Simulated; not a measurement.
The numbers below are computed, except where a source is named.
Al2+, 11 electrons, occupied as [Ne] 3s1.

Code: a radial shooting solver on a logarithmic mesh with Libxc functionals. Model: Dirac Kohn-Sham, LDA (Slater exchange, Perdew-Wang correlation), spin-unpolarised, spherical densities, finite nucleus; Fermi nuclear charge, rms radius 3.061 fm.

Energy parts (hartree):
part                      energy
total                 -240.83963
kinetic                241.14220
electron-nucleus      -568.93598
Hartree                103.97058
exchange-correlation   -17.01644

Orbitals (lengths in bohr, moments of r in powers of bohr; r(max) is where P^2 peaks; r(90%) holds 90 % of the orbital's charge):
[
 {"orbital": "1s1/2", "occ.": "2", "eigenvalue (hartree)": "-56.05686", "r(max)": "0.07862", "<1/r>": "12.59", "r(90%)": "0.216", "small-component weight": "2.10e-03"},
 {"orbital": "2s1/2", "occ.": "2", "eigenvalue (hartree)": "-4.70931", "r(max)": "0.4977", "<1/r>": "2.337", "r(90%)": "0.993", "small-component weight": "2.86e-04"},
 {"orbital": "2p1/2", "occ.": "2", "eigenvalue (hartree)": "-3.33194", "r(max)": "0.4258", "<1/r>": "2.222", "r(90%)": "1.02", "small-component weight": "2.66e-04"},
 {"orbital": "2p3/2", "occ.": "4", "eigenvalue (hartree)": "-3.31562", "r(max)": "0.4274", "<1/r>": "2.212", "r(90%)": "1.02", "small-component weight": "2.64e-04"},
 {"orbital": "3s1/2", "occ.": "1", "eigenvalue (hartree)": "-0.87936", "r(max)": "1.902", "<1/r>": "0.6198", "r(90%)": "3.27", "small-component weight": "4.20e-05"},
 {"orbital": "3p1/2", "occ.": "0", "eigenvalue (hartree)": "-0.63978", "r(max)": "2.179", "<1/r>": "0.5296", "r(90%)": "3.82", "small-component weight": "3.32e-05"},
 {"orbital": "3p3/2", "occ.": "0", "eigenvalue (hartree)": "-0.63850", "r(max)": "2.184", "<1/r>": "0.5284", "r(90%)": "3.83", "small-component weight": "3.31e-05"},
 {"orbital": "3d3/2", "occ.": "0", "eigenvalue (hartree)": "-0.35421", "r(max)": "2.837", "<1/r>": "0.3570", "r(90%)": "5.18", "small-component weight": "1.54e-05"},
 {"orbital": "3d5/2", "occ.": "0", "eigenvalue (hartree)": "-0.35418", "r(max)": "2.837", "<1/r>": "0.3569", "r(90%)": "5.18", "small-component weight": "1.54e-05"},
 {"orbital": "4s1/2", "occ.": "0", "eigenvalue (hartree)": "-0.31894", "r(max)": "4.748", "<1/r>": "0.2768", "r(90%)": "7.21", "small-component weight": "1.50e-05"},
 {"orbital": "4f5/2", "occ.": "0", "eigenvalue (hartree)": "-0.14333", "r(max)": "6.181", "<1/r>": "0.1591", "r(90%)": "10.8", "small-component weight": "5.42e-06"},
 {"orbital": "4f7/2", "occ.": "0", "eigenvalue (hartree)": "-0.14333", "r(max)": "6.182", "<1/r>": "0.1591", "r(90%)": "10.8", "small-component weight": "5.42e-06"}
]

The highest occupied level is 3s1/2 at -23.929 eV. For comparison, the ionisation energy in NIST's Atomic Spectra Database is 28.448 eV (measured). In exact Kohn-Sham theory the highest level is minus the ionisation energy, but local and semilocal functionals leave it too shallow, through self-interaction and a potential that decays too fast; potentials with the right tail come closer. The electron density at the nucleus is 1486 e/bohr^3.

Beside tabulated values, note that spin-unpolarised runs miss the spin-polarisation part of the exchange energy of open shells.

Cost: the calculation behind this took 0.05 s (wall time) on one thread (processor not recorded).
